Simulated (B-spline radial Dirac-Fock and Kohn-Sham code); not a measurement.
## Conversion-electron coefficients: Bk, 1530 keV

Z = 97 (berkelium), transition energy 1530 keV. The computed values come from a B-spline atomic structure program: a Dirac-Hartree-Slater potential of the neutral atom with a Latter tail (no hole, which puts coefficients of high multipoles low close above an edge), finite nucleus with surface currents. Subshells that would emit electrons below 1 keV are left out, and so is internal pair formation.

Input file task.json (cfg lists n, l and occupation; rrms is the nuclear radius in fm):

```json
{"items": [{
  "Z": 97,
  "q": 0,
  "cfg": [[1, 0, 2], [2, 0, 2], [2, 1, 6], [3, 0, 2], [3, 1, 6], [3, 2, 10], [4, 0, 2], [4, 1, 6], [4, 2, 10], [4, 3, 14], [5, 0, 2], [5, 1, 6], [5, 2, 10], [5, 3, 9], [6, 0, 2], [6, 1, 6], [7, 0, 2]],
  "A": 247,
  "rrms": 5.8153,
  "do": "conversion",
  "gamma": [1530.0],
  "edges": {"K": 131556.0, "L1": 25256.0, "L2": 24371.0, "L3": 19435.0, "M1": 6545.0, "M2": 6138.0, "M3": 4976.0, "M4": 4353.0, "M5": 4127.0, "N1": 1748.0, "N2": 1558.0, "N3": 1249.0, "N4": 955.0, "N5": 898.0, "N6": 511.0, "N7": 495.0, "O1": 399.0, "O2": 326.0, "O3": 237.0, "O4": 130.0, "O5": 117.0}
}]}
```

Launch: `python xray2_run.py task.json out`

```csv
subshell,electron energy (keV),E1,E2,E5,M1,M5
K,1398.44,0.00182,0.00513,0.0304,0.0150,0.114
L1,1504.74,0.000278,0.000875,0.00762,0.00266,0.0292
L2,1505.63,2.98e-05,0.000253,0.00661,0.000359,0.00875
L3,1510.57,1.11e-05,3.09e-05,0.000458,1.10e-05,0.00294
M1,1523.45,6.53e-05,0.000210,0.00196,0.000640,0.00751
M2,1523.86,7.99e-06,6.91e-05,0.00187,9.78e-05,0.00248
M3,1525.02,3.14e-06,8.94e-06,0.000138,3.13e-06,0.000918
M4,1525.65,2.00e-08,8.82e-08,7.28e-06,2.22e-08,2.14e-05
M5,1525.87,4.18e-08,6.92e-08,9.51e-07,3.82e-08,3.58e-06
N1,1528.25,1.81e-05,5.86e-05,0.000557,0.000179,0.00214
N2,1528.44,2.23e-06,1.94e-05,0.000529,2.74e-05,0.000703
N3,1528.75,8.79e-07,2.52e-06,3.94e-05,8.77e-07,0.000263
N4,1529.05,6.46e-09,2.87e-08,2.39e-06,7.21e-09,7.03e-06
N5,1529.10,1.34e-08,2.23e-08,3.11e-07,1.23e-08,1.18e-06
N6,1529.49,9.04e-12,1.97e-11,5.70e-10,7.84e-12,3.30e-09
N7,1529.51,3.49e-11,5.13e-11,3.22e-10,3.29e-11,3.54e-10
total,,0.00225,0.00669,0.0506,0.0191,0.170
```

Task: For a pure E1 transition, what fraction of decays emits a photon?

Result: 1/(1 + α) = 0.998 with the total α = 0.00225; the total includes the outer subshells that are not listed, and pair formation is not counted.
